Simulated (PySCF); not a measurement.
PySCF was given this input:
```python
from pyscf import gto, scf, dft

mol = gto.Mole()
mol.atom = '''
    C    -2.33340992   -0.63939662    1.51171366
    C    -1.16621389   -0.70115330    0.53092335
    C    -1.61245654   -0.36130736   -0.88704989
    C    -0.07879338    0.29496389    0.96632445
    Ge    1.28939381    0.34124100   -0.48442085
    H    -3.09675328   -1.35495684    1.21844561
    H    -2.77908683    0.35185448    1.52058642
    H    -2.00948035   -0.88551293    2.51892825
    H    -0.75224867   -1.71707379    0.54369078
    H    -2.02538565    0.64591015   -0.93716375
    H    -0.74314309   -0.41322516   -1.57697891
    H    -2.36073440   -1.06247689   -1.24842359
    H     0.38816384    0.00332565    1.91207573
    H    -0.48841601    1.30663277    1.07396629
    H     1.67556514    1.55249529   -1.34548512
    H     2.07615953   -0.90532411   -0.90964425
'''
mol.basis = 'def2-sv(p)'
mol.charge = 1
mol.spin = 4
mol.verbose = 4
mol.build()

mf = dft.UKS(mol)
mf.xc = 'b3lyp'
mf = mf.density_fit(auxbasis='def2-universal-jkfit')
mf.kernel()
```

Question: What number of basis functions does DF-B3LYP/def2-SV(P) run with PySCF give?

Answer: 110

Question: Predict the total energy from DF-B3LYP/def2-SV(P).

Answer: -2235.0073 Eh

Question: Estimate the Mulliken (on the basis functions themselves) charges in atom order that DF-B3LYP/def2-SV(P) returns for this input.

Answer: C1 -0.19, C2 -0.22, C3 -0.26, C4 -0.26, Ge5 0.14, H6 0.18, H7 0.14, H8 0.15, H9 0.14, H10 0.13, H11 0.17, H12 0.15, H13 0.20, H14 0.20, H15 0.16, H16 0.18

Question: Estimate the HOMO energy that DF-B3LYP/def2-SV(P) returns for this input.

Answer: -8.04 eV

These values belong to the state on which the SCF converged, which isn't shown to be the lowest.
